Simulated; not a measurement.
Values are calculated unless marked as measured or tabulated.
Species: Ge4+. Configuration: [Ar] 3d10. Level of theory: scalar-relativistic Kohn-Sham, PW91, spin-polarised, spherical densities, finite nucleus; Fermi nuclear charge, rms radius 4.0742 fm (a radial shooting solver on a logarithmic mesh with Libxc functionals).

Normalised radial functions P(r) = r R(r), r in bohr:

r	3s	3p	3d
0.001773	0.0801	0.0014	0.0000
0.002236	0.0988	0.0022	0.0000
0.002842	0.1223	0.0034	0.0000
0.003585	0.1495	0.0052	0.0000
0.004557	0.1826	0.0080	0.0000
0.005747	0.2198	0.0123	0.0001
0.007306	0.2630	0.0191	0.0002
0.009213	0.3081	0.0290	0.0003
0.01171	0.3557	0.0445	0.0007
0.01477	0.3979	0.0667	0.0013
0.01878	0.4301	0.1001	0.0025
0.02368	0.4400	0.1459	0.0047
0.0301	0.4145	0.2110	0.0091
0.03796	0.3405	0.2937	0.0167
0.04826	0.1998	0.3994	0.0309
0.06086	-0.0019	0.5144	0.0547
0.07737	-0.2632	0.6290	0.0960
0.09758	-0.5233	0.7049	0.1598
0.124	-0.7212	0.7011	0.2596
0.1564	-0.7483	0.5693	0.3951
0.1989	-0.5242	0.2670	0.5750
0.2508	-0.0568	-0.1714	0.7734
0.3188	0.5741	-0.6901	0.9718
0.4021	1.1217	-1.1168	1.1139
0.5111	1.4059	-1.3359	1.1644
0.6446	1.3258	-1.2741	1.1005
0.8195	0.9767	-0.9897	0.9341
1.033	0.5737	-0.6356	0.7155
1.314	0.2524	-0.3198	0.4772
1.657	0.0838	-0.1267	0.2766
2.106	0.0182	-0.0351	0.1291
2.656	0.0026	-0.0068	0.0477

3s: eigenvalue -217.70 eV, 2 radial nodes at r = 0.0607, 0.257 bohr, <r> = 0.624 bohr, 90 % of the charge inside 0.933 bohr. 3p: eigenvalue -164.86 eV, 1 radial node at r = 0.231 bohr, <r> = 0.646 bohr, 90 % of the charge inside 0.992 bohr. 3d: eigenvalue -78.177 eV, 0 radial nodes, <r> = 0.717 bohr, 90 % of the charge inside 1.20 bohr.

Cost: the calculation behind this took 0.22 s of wall time on one thread (processor not recorded).
